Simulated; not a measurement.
Reactions of `COB(C)N`.

Calculated with an electronic-structure code (gas phase, PBE0-D4/def2-TZVP geometries, no zero-point term in ΔE). CCSD(T)/CBS is the MP2 limit (def2-TZVPP, def2-QZVPP) plus CCSD(T) − MP2 in def2-TZVPP, frozen cores. This one scheme is used for every species. DFT in def2-TZVPP. Triplets are unrestricted, without spin–orbit coupling. Elements past krypton have def2 core potentials. For Br, Ge, W outer-core shells are correlated without core-valence functions, which leaves a few kJ/mol of doubt a bond. Scalar relativity is left out up to krypton. One conformer a species, not always the lowest.

```
                                                                          reaction  B2PLYP (kJ/mol)  ωB97M-V (kJ/mol)  CCSD(T)/CBS(def2) (kJ/mol)
  `COB(C)N` + `C[O][W](=[NH])(=[NH])[OH]` → `C[O][W](=[NH])(=[NH])[O]C` + `CB(N)O`               -8                -4                          -7
                                                             `COB(C)N` → `CNB(C)O`              -14               -13                         -16
                                          `COB(C)N` → `[CH2]` (triplet) + `CB(N)O`              373               384                         379
                                               `COB(C)N` + HBr → `CB(N)Br` + CH₃OH               30                31                          27
                                                 `COB(C)N` + NH₃ → `COB(N)N` + CH₄              -82               -80                         -78
                               `COB(C)N` + `N=CC[SiH3]` → `CB(N)C[SiH3]` + `COC=N`               70                66                          71
                                   `COB(C)N` + `C=C(N)O` → `C/C=C(\N)O` + `CB(N)O`              -49               -49                         -54
                                                             `COB(C)N` → `CB(O)CN`              102                98                          97
                                                `COB(C)N` + HBr → `COB(C)Br` + NH₃               15                16                          10
`COB(C)N` + `[F][Ge]([SiH3])([SH])[Cl]` → `COB(N)S` + `[CH3][Ge]([F])([SiH3])[Cl]`                1                 1                          -2
```

Largest T1 diagnostic: 0.020, for `C[O][W](=[NH])(=[NH])[OH]`.

Wall-clock times of runs on species here (2 to 15 atoms): PBE0-D4/def2-TZVPP single point (22 runs), 0.25 to 12 s each on 2 to 4 threads, plus one NVIDIA H100 GPU for 2 of the runs; CCSD(T)/def2-QZVPP single point (6 runs), 4.8 to 87 s each on 2 threads, plus one NVIDIA H100 GPU for one of the runs; PBE0-D4/def2-TZVP relaxation (22 runs), 0.85 s to 2.4 min each on 2 to 4 threads, plus one NVIDIA H100 GPU for 3 of the runs; PBE0-D4/def2-TZVP vibrational analysis (17 runs), 1.7 s to 5.1 min each on 2 to 4 threads, plus one NVIDIA H100 GPU for 2 of the runs. They ran on various AMD EPYC, Arm Neoverse and Intel Xeon processors (where recorded). Some hosts and some GPUs were shared, so the times are rough. The program was a development build.
